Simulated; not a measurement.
`FB[SeH]` + `[SiH3]B1CN1` → `[SiH3]B1NC1[SeH]` + `BF` at 400 K and 1 bar (formal exchange of groups at the Se–B bond).

Program: an electronic-structure code. Geometries: PBE0-D4/def2-TZVP. ΔE: electronic, gas phase. CCSD(T)/CBS is the MP2 limit (def2-TZVPP, def2-QZVPP) plus CCSD(T) − MP2 in def2-TZVPP, frozen cores. This one scheme is used for every species. For Se outer-core shells are correlated without core-valence functions, which leaves a few kJ/mol of doubt a bond. Scalar relativity is left out up to krypton. One conformer a species, not always the lowest.

```json
{"species": "`FB[SeH]`", "CCSD(T)/CBS energy (Eh)": "-2526.56401", "H − E (kJ/mol)": "81.4", "S (J/(mol·K))": "299.9"}
{"species": "`[SiH3]B1CN1`", "CCSD(T)/CBS energy (Eh)": "-410.19867", "H − E (kJ/mol)": "214.3", "S (J/(mol·K))": "351.0"}
{"species": "`[SiH3]B1NC1[SeH]`", "CCSD(T)/CBS energy (Eh)": "-2810.90226", "H − E (kJ/mol)": "216.6", "S (J/(mol·K))": "414.7"}
{"species": "`BF`", "CCSD(T)/CBS energy (Eh)": "-125.82039", "H − E (kJ/mol)": "73.4", "S (J/(mol·K))": "234.2"}
```

H − E and S are ideal-gas, rigid-rotor, harmonic terms from PBE0-D4/def2-TZVP, for one conformer and one mirror image of each species. 1 Eh = 2625.50 kJ/mol, R = 8.31446 J/(mol·K).

Problem. By hand: ΔE, ΔH, ΔS and ΔG.

Solution. ΔE = (-2810.90226) + (-125.82039) − (-2526.56401) − (-410.19867) = 0.04003 Eh = 105.1 kJ/mol. Δ(H − E) = 216.6 + 73.4 − 81.4 − 214.3 = -5.7, so ΔH = 99.4 kJ/mol. ΔS = 414.7 + 234.2 − 299.9 − 351.0 = -2.0 J/(mol·K). ΔG = 99.4 − 400 × (-2.0)/1000 = 100.2 kJ/mol.

Problem. By hand: the equilibrium constant, and the temperature at which ΔG would vanish if ΔH and ΔS stayed fixed.

Solution. log₁₀ K = −ΔG/(RT ln 10) = -13.1. ΔH and −TΔS have one sign here, so there is no such temperature. One of them is within its doubt of zero, so this could turn.

The number of gas molecules stays the same, so ΔS is small and ΔH decides. A doubt of 5 kJ/mol in ΔE shifts log₁₀ K by 0.7 here. Other conformers and mirror images would add mixing entropy, several J/(mol·K) or more a flexible species. These are equilibria of isolated gas molecules and say nothing of rates. Largest T1 diagnostic: 0.014 (customary marks: 0.02 for closed shells, 0.045 for open ones).

Wall-clock times of runs on species here (4 to 11 atoms): PBE0-D4/def2-TZVPP single point (4 runs), 0.3 to 3.3 s each on 2 to 4 threads; CCSD(T)/def2-QZVPP single point, 4.8 s on 2 threads; PBE0-D4/def2-TZVP relaxation (4 runs), 1.9 to 41 s each on 2 to 4 threads; MP2/def2-QZVPP single point (3 runs), 8 to 25 s each on 2 to 4 threads; CCSD(T)/def2-TZVPP single point (4 runs), 0.8 to 88 s each on 2 to 4 threads; PBE0-D4/def2-TZVP vibrational analysis (4 runs), 2.1 s to 2.4 min each on 2 to 4 threads. The processor was Arm Neoverse V1 (where recorded). Some hosts were shared, so the times are rough. The program was a development build.
